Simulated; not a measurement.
Reactions of C$_{5}$H$_{10}$, SMILES `CC1CC1C`.

Computed with an electronic-structure code on PBE0-D4/def2-TZVP structures; ΔE is electronic, products minus reactants. CBS: MP2 limit from def2 TZ/QZ plus the TZ coupled-cluster correction, frozen cores. This one scheme is used for every species, atoms too. DFT in def2-TZVPP. No spin–orbit coupling; open shells (•) take unrestricted orbitals. Spin–orbit coupling would lower the free atoms: a little for C. Elements past krypton have def2 core potentials. For Br, Se, Sn outer-core shells are correlated without core-valence functions, so the limit isn't a true one: a few kJ/mol of doubt a bond, and 10 to 20 or more in all where bonds break to atoms. Scalar relativity is left out up to krypton. One conformer a species, not always the lowest.

| reaction | B2PLYP (kcal/mol) | CCSD(T)/CBS(def2) (kcal/mol) |
| --- | --- | --- |
| `C[C@H]1C[C@@H]1C` + `[NH2][SnH3]` → `C[NH][SnH3]` + `CC1CC1` | 11.7 | 12.1 |
| `C[C@H]1C[C@@H]1C` + H₂ → `CC1CC1` + CH₄ | -16.2 | -14.4 |
| `C[C@H]1C[C@@H]1C` + `[F][Sn][SH]` → `C[S][Sn][F]` + `CC1CC1` | 4.4 | 4.8 |
| `C[C@H]1C[C@@H]1C` → `CC1CC1` + `[CH2]` (triplet) | 103.2 | 105.9 |
| `C[C@H]1C[C@@H]1C` + `BN(C)[SiH2]Cl` → `BN(CC)[SiH2]Cl` + `CC1CC1` | 0.2 | 0.0 |
| `C[C@H]1C[C@@H]1C` → 5 C• + 10 H• | 1433.0 | 1444.1 |
| `C[C@H]1C[C@@H]1C` + `C[Se][SiH2]O` → `CO[SiH2][Se]C` + `CC1CC1` | 12.7 | 13.9 |
| `C[C@H]1C[C@@H]1C` + HBr → `C[C@H]1C[C@@H]1Br` + CH₄ | 1.6 | 2.3 |
| `C[C@H]1C[C@@H]1C` + H₂S → `C[C@H]1C[C@@H]1S` + CH₄ | -0.1 | 0.3 |

Largest T1 diagnostic: 0.016, for `[F][Sn][SH]`.

Wall times of runs on species here (2 to 15 atoms): PBE0-D4/def2-TZVPP single point (17 runs), 0.05 to 8 s each on 2 to 4 threads, plus one NVIDIA H100 GPU for 2 of the runs; CCSD(T)/def2-TZVPP single point (17 runs), 0.1 s to 20 min each on 2 to 4 threads, plus one NVIDIA H100 GPU for 2 of the runs. They ran on various AMD EPYC, Arm Neoverse and Intel Xeon processors (where recorded). Some hosts and some GPUs were shared, so the times are rough. The program was a development build.
